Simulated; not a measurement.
Program: an electronic-structure code. Geometries: PBE0-D4/def2-TZVP. ΔE: electronic, gas phase. CCSD(T)/CBS adds triple-zeta CCSD(T) − MP2 to the extrapolated MP2 energy (def2 sets, frozen cores). DFT in def2-TZVPP. B3LYP here is the variant with VWN-RPA as its local correlation; programs differ in this. Elements past krypton have def2 core potentials. For Br, Sn outer-core shells are correlated without core-valence functions, which leaves a few kJ/mol of doubt a bond. Scalar relativity is left out up to krypton. One conformer a species, not always the lowest.

Consider the redistribution: `CO[SiH2]CCl` + `[Cl][Sn][Br]` → `ClC[SiH2]Cl` + `C[O][Sn][Br]`.

CCSD(T)/CBS gives +48.6 kJ/mol.

Problem. Another level gave +50.8 kJ/mol. Which?
A. MP2/def2-TZVPP
B. B3LYP-D4/def2-TZVPP
C. BHLYP-D4/def2-TZVPP
D. ωB97X-V/def2-TZVPP

Solution. D. ωB97X-V 50.8, MP2/def2-TZVPP 46.6, BHLYP-D4 63.6, B3LYP-D4 55.6 kJ/mol.

Largest T1 diagnostic among the species: 0.015.

From BLYP to BHLYP (50 % exact exchange), in def2-TZVPP and without D4, ΔE moves by +14.1 kJ/mol. In def2-TZVPP, CCSD(T) changes the Hartree–Fock value by −22.9 kJ/mol (the triples alone add −4.1 kJ/mol) and MP2 changes it by −25.5 kJ/mol.

CCSD(T)/CBS has its own doubt, a few kJ/mol and more with outer-core shells, so smaller differences from it don't rank the levels.

Wall times of runs on species here (3 to 12 atoms): PBE0-D4/def2-TZVPP single point (4 runs), 1.1 to 7.5 s each; PBE0-D4/def2-TZVP vibrational analysis (4 runs), 18 s to 4 min each. They ran on 2 to 4 threads of various AMD EPYC, Arm Neoverse and Intel Xeon processors. The hosts were shared, and the program was a development build.
